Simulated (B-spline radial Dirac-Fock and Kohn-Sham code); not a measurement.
M5 emission of Cf⁵⁺

System: the Cf⁵⁺ ion in the configuration [Rn] 5f7.

Level of theory: one-electron (LDA, Dirac) transition rates at Dirac-Fock energies; a B-spline atomic structure program.

```
 line  multipole  energy (eV)  width (meV)  share (%)
M5-N3         E1       2952.7         6.50       2.57
M5-N6         E1       3711.5         11.2       4.42
M5-N7         E1       3727.4          219       86.7
M5-O3         E1       3992.4         1.60      0.632
M5-P3         E1       4244.2        0.309      0.122
M5-O6         E1       4252.9        0.679      0.268
M5-O7         E1       4254.8         13.3       5.27
```

The listed lines hold 100.0 % of the radiative rate. The radiative width is 0.253 eV in the length form and 0.254 eV in the velocity form; the two differ because the transition energies are not eigenvalue differences of the potential that gave the orbitals.

Values without a named source are computed, but for edge energies of neutral atoms, which are taken from tables.
